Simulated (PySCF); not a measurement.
C4H12BN.
SMILES with atom numbers: `[CH3:1][CH2:2][BH:3][N:4]([CH3:5])[CH3:6]` (hydrogens: H7, H8, H9 on C1; H10, H11 on C2; H12 on B3; H13, H14, H15 on C5; H16, H17, H18 on C6)

Torsions of this conformer, `[CH3:1][CH2:2][BH:3][N:4]([CH3:5])[CH3:6]`: C1–C2–B3–N4 -174°, C2–B3–N4–C5 0°.

The closed-shell ground state was solved at several levels (PySCF, density fitting, gas phase, non-relativistic). One conformer (not necessarily the lowest) at the GFN2-xTB geometry, without solvent, vibrations or thermal averaging.

```json
{"level": "CAM-B3LYP/def2-SVPD", "basis functions": "216", "total energy (Eh)": "-238.9809", "HOMO (eV)": "-8.58", "LUMO (eV)": "1.15", "gap (eV)": "9.73", "dipole (D)": "1.75"}
{"level": "PBE0/pcSseg-1", "basis functions": "162", "total energy (Eh)": "-238.9535", "HOMO (eV)": "-7.20", "LUMO (eV)": "0.67", "gap (eV)": "7.87", "dipole (D)": "1.94"}
```

Problem. What might B3LYP/pcJ-1 (282 basis functions) give for the same quantities?

Solution. Total energy -239.3148 Eh, HOMO -6.98 eV, LUMO 0.43 eV, gap 7.41 eV, dipole 1.92 D.

Problem. Over all these levels, which gives the widest orbital gap and which the narrowest?

Solution. CAM-B3LYP/def2-SVPD (range-separated hybrid) has the widest, 9.73 eV, and B3LYP/pcJ-1 (global hybrid, 20 % exact exchange) the narrowest, 7.41 eV. Functional and basis both differ between the two, so the spread mixes both effects.

Problem. How far do the dipole and the HOMO energy spread over the levels?

Solution. The dipole runs from 1.75 to 1.94 D (mean 1.87 D) and the HOMO from -8.58 to -6.98 eV.

Wall-clock times with 18 atoms in the input: PBE0/pcSseg-1 NMR shielding, 22 s on one thread of Arm Neoverse V2; B3LYP/pcJ-1 indirect spin-spin coupling, 62 s on one thread of Intel Xeon Platinum 8488C; TDDFT CAM-B3LYP/def2-SVPD, 66 s on one thread of Arm Neoverse N1. This isn't a like-for-like benchmark. The hosts were shared with other jobs, which can slow a run.
